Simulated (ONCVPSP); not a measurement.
## Pseudopotential generation for Th (Z = 90): ONCV, LDA (Perdew-Zunger), scalar-relativistic.

Input for ONCVPSP 4.0.1:

```
# ATOM AND REFERENCE CONFIGURATION
# atsym  z   nc   nv     iexc    psfile
  Th 90.00   13    3        3      upf
#
#   n    l    f
    1    0    2.00
    2    0    2.00
    2    1    6.00
    3    0    2.00
    3    1    6.00
    3    2   10.00
    4    0    2.00
    4    1    6.00
    4    2   10.00
    4    3   14.00
    5    0    2.00
    5    1    6.00
    5    2   10.00
    6    0    2.00
    6    1    6.00
    6    2    2.00
#
# PSEUDOPOTENTIAL AND OPTIMIZATION
# lmax
    3
#
#   l,   rc,      ep,       ncon, nbas, qcut
    0    1.95    0.00    4    8    5.90
    1    2.40    0.00    3    7    5.30
    2    2.45    0.00    4    8    3.90
    3    2.55    0.33    4    9    3.80
#
# LOCAL POTENTIAL
# lloc, lpopt,  rc(5),   dvloc0
    4    5    1.85    6.00
#
# VANDERBILT-KLEINMAN-BYLANDER PROJECTORs
# l, nproj, debl
    0    2    2.20
    1    2    2.20
    2    2    1.70
    3    2    3.90
#
# MODEL CORE CHARGE
# icmod, fcfact, rcfact
    0    0.00    0.00
#
# LOG DERIVATIVE ANALYSIS
# epsh1, epsh2, depsh
   -4.00    5.00    0.02
#
# OUTPUT GRID
# rlmax, drl
    6.00    0.01
#
# TEST CONFIGURATIONS
# ncnf
    4
# nvcnf
#   n    l    f
    4
    6    0    2.00
    6    1    6.00
    6    2    2.00
    7    0    2.00
#
    4
    6    0    2.00
    6    1    6.00
    6    2    2.00
    7    0    1.00
#
    3
    6    0    2.00
    6    1    6.00
    6    2    1.00
#
    4
    6    0    1.00
    6    1    6.00
    6    2    2.00
    7    0    2.00
#
```

Command:

```bash
oncvpsp.x < Th.dat > Th.out
```

Output (shortened: citation, most of the input echo, consistency checks and plot data are left out):

```
ONCVPSP  (Optimized Norm-Conservinng Vanderbilt PSeudopotential)
scalar-relativistic version 4.0.1

#   n    l    f        energy (Ha)
    1    0    2.00    -4.0422284E+03
    2    0    2.00    -7.5000374E+02
    2    1    6.00    -6.2765194E+02
    3    0    2.00    -1.8832519E+02
    3    1    6.00    -1.5418623E+02
    3    2   10.00    -1.2360236E+02
    4    0    2.00    -4.7680100E+01
    4    1    6.00    -3.6521707E+01
    4    2   10.00    -2.4973375E+01
    4    3   14.00    -1.2600355E+01
    5    0    2.00    -1.0895467E+01
    5    1    6.00    -7.4842365E+00
    5    2   10.00    -3.8240617E+00
    6    0    2.00    -2.1742051E+00
    6    1    6.00    -1.3365707E+00
    6    2    2.00    -5.5523651E-01

Reference configufation results
  iterations    24
  all-electron total energy (Ha)   -2.64335493D+04

Begin loop to  construct optimized pseudo wave functions
and semi-local pseudopoentials for all angular momenta

   Wellstate for l =  0  n =  8
     eigenvalue =   0.0258
     asymptotic potential =   0.5258
     half-point radius =  5.8420

Calculating optimized projector #   1

 for l=   0

    Fraction of norm inside rc  0.821485
    Optimizing pswf for qcut=   5.91 a_B^-1,  ecut=  17.46 Ha
    Residual kinetic energy error=  1.10D-05 Ha
 ERROR pspot:  first pseudo wave function has node,          program will stop
 ERROR pspot: try changing psp parameters for this l
```

The run stopped because the optimised pseudo-wave of the first projector has a node, so the radial equation cannot be inverted for a potential.

The run took about 0.22 s on one core of a shared server CPU.
